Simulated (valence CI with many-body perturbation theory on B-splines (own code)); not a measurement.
# At III: electric-dipole lines

Computed by configuration interaction combined with many-body perturbation theory (CI+MBPT): five valence electrons over a frozen Dirac-Fock core [Xe] 4f14 5d10, radial functions for each j: 11 s, 11 p, 10 d, 8 f, 5 g, 2 h, with the one-electron correlation potential Σ1, the two-electron term Σ2, the three-electron term Σ3, Breit, model QED; selected CI, second order for the rest, scaled by the run's own slope (own B-spline code, finite nucleus).

No measured spectrum was set against this ion. As an estimate, levels hold to about 250 cm⁻¹ or 0.2 % of their energy and the worst to 1 %, as in measured heavy ions of charge 2 to 7. Among the levels kept, up to 3100 cm⁻¹ of a level comes from second order outside the variational space, and about a tenth of that is noise between levels of different J, which matters for small intervals.

Lines 201 to 250 of 598 in falling wavelength, among levels below 23.977 eV, chosen from the strongest by gf and those to the six lowest levels. Wavelengths and rates use the calculated energies, so an error of 200 cm⁻¹ moves a line at 481.3 nm by 0.96 % and its rate by three times that or more. Electric multipoles are in the length gauge, E1 and E2 with the static RPA response of the core. Weak lines are less certain than strong ones. Lines between different terms over intervals too small for the method are left out, as are lines whose strength nearly cancels. Where a level lies close to another of its J and parity, the split of strength between their lines is uncertain. The highest levels of a list are the least certain.

Levels are named by their leading jj configuration (3d3/2^4 stands for four electrons in 3d with j = 3/2), which in mixed levels can hold well under half, so a name can repeat and another be missing. Letters in brackets count levels of one name in rising energy.

```csv
λ vac (nm),Upper,Lower,A (s⁻¹),S (a.u.) with core polarisation,S without
481.3,(6s^2 6p1/2 6p3/2 7p1/2) J=5/2,(6s^2 6p1/2 6p3/2 6d3/2) J=7/2,4.20e+07,1.39e+01,1.39e+01
473.7,(6s^2 6p1/2 6p3/2 7p1/2) J=3/2 [a],(6s^2 6p1/2 6p3/2 6d3/2) J=5/2 [a],5.12e+07,1.07e+01,1.08e+01
472.2,(5f7/2 6s^2 6p1/2 6p3/2) J=5/2 [b],(6s^2 6p1/2^2 7d3/2) J=3/2,1.87e+07,5.83e+00,5.91e+00
467.3,(6s^2 6p1/2 6p3/2 7p1/2) J=5/2,(6s^2 6p1/2 6p3/2 7s) J=3/2 [c],2.62e+07,7.91e+00,8.14e+00
466.9,(6s^2 6p1/2 6p3/2 7p1/2) J=3/2 [b],(6s^2 6p1/2 6p3/2 6d5/2) J=5/2 [a],1.88e+07,3.78e+00,3.74e+00
445.6,(6s^2 6p1/2 6p3/2 7p1/2) J=1/2,(6s^2 6p1/2 6p3/2 7s) J=1/2,5.15e+07,4.50e+00,4.57e+00
441.6,(6s^2 6p1/2 6p3/2 7p3/2) J=5/2 [a],(6s^2 6p1/2 6p3/2 6d3/2) J=7/2,1.21e+07,3.07e+00,3.07e+00
439.8,(6s^2 6p1/2^2 7p1/2) J=1/2,(6s^2 6p1/2^2 7s) J=1/2,1.27e+08,1.07e+01,1.10e+01
432.1,(6s^2 6p1/2 6p3/2 7p1/2) J=1/2,(6s^2 6p1/2 6p3/2 7s) J=3/2 [a],6.41e+07,5.11e+00,5.29e+00
429.9,(6s^2 6p1/2 6p3/2 7p1/2) J=3/2 [b],(6s^2 6p1/2 6p3/2 7s) J=3/2 [c],1.70e+07,2.67e+00,2.75e+00
427.4,(6s^2 6p1/2 6p3/2 8s) J=5/2,(6s^2 6p1/2 6p3/2 7p3/2) J=5/2 [b],4.57e+07,1.06e+01,1.05e+01
426.4,(6s^2 6p1/2 6p3/2 8s) J=1/2,(6s^2 6p1/2 6p3/2 7p3/2) J=3/2 [a],8.58e+07,6.57e+00,6.51e+00
425.4,(6s^2 6p1/2 6p3/2 7p1/2) J=5/2,(6s^2 6p1/2 6p3/2 6d5/2) J=7/2 [a],1.84e+07,4.18e+00,4.18e+00
424.3,(6s^2 6p1/2 6p3/2 7p1/2) J=5/2,(6s^2 6p1/2 6p3/2 7s) J=5/2,7.08e+07,1.60e+01,1.65e+01
423.2,(6s^2 6p1/2 6p3/2 8s) J=3/2 [b],(6s^2 6p1/2 6p3/2 7p3/2) J=5/2 [b],7.29e+07,1.09e+01,1.08e+01
420.9,(6s^2 6p3/2^2 7p1/2) J=3/2,(6s^2 6p3/2^2 7s) J=3/2,3.18e+07,4.68e+00,4.80e+00
420.1,(6s^2 6p1/2^2 7p3/2) J=3/2,(6s^2 6p1/2^2 6d5/2) J=5/2,9.88e+07,1.45e+01,1.44e+01
419.0,(6s^2 6p1/2 6p3/2 7p3/2) J=3/2 [a],(6s^2 6p1/2 6p3/2 6d5/2) J=5/2 [a],3.64e+07,5.29e+00,5.30e+00
418.0,(6s^2 6p1/2 6p3/2 7p1/2) J=3/2 [a],(6s^2 6p1/2 6p3/2 7s) J=1/2,3.12e+07,4.50e+00,4.65e+00
417.3,(6s^2 6p1/2 6p3/2 7p1/2) J=5/2,(6s^2 6p1/2 6p3/2 7s) J=3/2 [b],1.25e+07,2.69e+00,2.80e+00
416.2,(6s^2 6p1/2^2 8s) J=1/2,(6s^2 6p1/2^2 7p3/2) J=3/2,2.20e+08,1.57e+01,1.56e+01
414.2,(6s^2 6p3/2^2 7p1/2) J=5/2,(6s^2 6p3/2^2 7s) J=3/2,5.59e+07,1.18e+01,1.22e+01
409.2,(6s^2 6p1/2 6p3/2 8p3/2) J=1/2 [b],(6s^2 6p3/2^2 7s) J=1/2,5.69e+07,3.85e+00,3.95e+00
407.4,(6s^2 6p1/2 6p3/2 7p1/2) J=1/2,(6s^2 6p1/2 6p3/2 6d3/2) J=3/2 [a],9.64e+07,6.44e+00,6.50e+00
406.7,(6s^2 6p1/2 6p3/2 8s) J=1/2,(6s^2 6p1/2 6p3/2 7p3/2) J=1/2 [a],6.64e+07,4.41e+00,4.39e+00
406.1,(6s^2 6p1/2 6p3/2 7p1/2) J=3/2 [a],(6s^2 6p1/2 6p3/2 7s) J=3/2 [a],9.56e+07,1.26e+01,1.30e+01
404.3,(6s^2 6p1/2 6p3/2 8s) J=5/2,(6s^2 6p1/2 6p3/2 7p3/2) J=3/2 [b],2.29e+07,4.49e+00,4.46e+00
400.6,(6s^2 6p1/2 6p3/2 8s) J=3/2 [b],(6s^2 6p1/2 6p3/2 7p3/2) J=3/2 [b],7.01e+07,8.90e+00,8.86e+00
400.1,(6s^2 6p1/2 6p3/2 7p1/2) J=5/2,(6s^2 6p1/2 6p3/2 6d3/2) J=5/2 [a],3.17e+07,6.02e+00,6.04e+00
399.7,(6s^2 6p1/2 6p3/2 7p3/2) J=7/2,(6s^2 6p1/2 6p3/2 6d5/2) J=9/2,1.18e+08,2.97e+01,2.96e+01
398.1,(6s^2 6p3/2^2 6d3/2) J=3/2 [b],(6s^2 6p1/2 6p3/2 7p3/2) J=1/2 [a],2.33e+07,2.90e+00,2.94e+00
397.5,(6s^2 6p1/2 6p3/2 8s) J=3/2 [a],(6s^2 6p1/2 6p3/2 7p3/2) J=5/2 [a],1.54e+08,1.90e+01,1.89e+01
397.4,(6s^2 6p1/2 6p3/2 8s) J=3/2 [a],(6s^2 6p1/2 6p3/2 7p1/2) J=3/2 [b],4.34e+07,5.37e+00,5.34e+00
396.4,(5f5/2 6s^2 6p1/2 6p3/2) J=5/2 [a],(6s^2 6p1/2 6p3/2 6d5/2) J=3/2 [b],1.32e+07,2.43e+00,2.47e+00
396.0,(6s^2 6p1/2 6p3/2 8p3/2) J=1/2 [c],(6s^2 6p3/2^2 7s) J=1/2,4.02e+07,2.47e+00,2.54e+00
394.1,(6s^2 6p1/2 6p3/2 7p3/2) J=5/2 [a],(6s^2 6p1/2 6p3/2 6d5/2) J=7/2 [a],1.06e+08,1.93e+01,1.92e+01
393.3,(6s^2 6p1/2 6p3/2 7p1/2) J=3/2 [b],(6s^2 6p1/2 6p3/2 7s) J=5/2,6.49e+07,7.80e+00,8.01e+00
392.4,(6s^2 6p1/2 6p3/2 8s) J=5/2,(6s^2 6p1/2 6p3/2 7p3/2) J=7/2,1.52e+08,2.72e+01,2.70e+01
392.4,(6s^2 6p1/2 6p3/2 7p3/2) J=1/2 [a],(6s^2 6p1/2 6p3/2 6d5/2) J=3/2 [a],1.03e+08,6.13e+00,6.13e+00
387.5,(6s^2 6p3/2^2 7p1/2) J=3/2,(6s^2 6p3/2^2 7s) J=5/2,1.31e+08,1.50e+01,1.55e+01
387.2,(6s^2 6p1/2 6p3/2 7p1/2) J=3/2 [b],(6s^2 6p1/2 6p3/2 7s) J=3/2 [b],3.85e+07,4.41e+00,4.50e+00
386.5,(6s^2 6p3/2^2 7p3/2) J=7/2,(6s^2 6p3/2^2 6d5/2) J=9/2,1.26e+08,2.88e+01,2.87e+01
381.8,(6s^2 6p3/2^2 7p1/2) J=5/2,(6s^2 6p3/2^2 7s) J=5/2,7.73e+07,1.27e+01,1.32e+01
378.7,(6s^2 6p1/2^2 9d5/2) J=5/2,(6s^2 6p1/2^2 8p3/2) J=3/2,4.89e+07,7.86e+00,7.94e+00
378.4,(6s^2 6p1/2^2 7g9/2) J=9/2,(6s^2 6p1/2^2 6f7/2) J=7/2,1.68e+07,4.50e+00,4.52e+00
377.7,(6s^2 6p1/2^2 7g7/2) J=7/2,(6s^2 6p1/2^2 6f5/2) J=5/2,1.57e+07,3.35e+00,3.37e+00
375.2,(5f7/2 6s^2 6p1/2 6p3/2) J=7/2 [a],(6s^2 6p1/2 6p3/2 6d5/2) J=5/2 [b],2.31e+07,4.82e+00,4.90e+00
374.4,(6s^2 6p1/2 6p3/2 7p3/2) J=1/2 [a],(6s^2 6p1/2 6p3/2 6d3/2) J=1/2 [a],6.36e+07,3.29e+00,3.32e+00
372.3,(5f7/2 6s^2 6p1/2 6p3/2) J=5/2 [a],(6s^2 6p1/2 6p3/2 6d3/2) J=3/2 [b],1.54e+07,2.35e+00,2.40e+00
372.1,(6s^2 6p1/2 6p3/2 7p3/2) J=3/2 [b],(6s^2 6p1/2 6p3/2 6d5/2) J=5/2 [a],3.74e+07,3.81e+00,3.81e+00
```

Time and hardware: the calculation behind this took 10 min of wall time on one thread of Intel Xeon at 2.3 GHz. The host was shared with other jobs, which can slow a run.
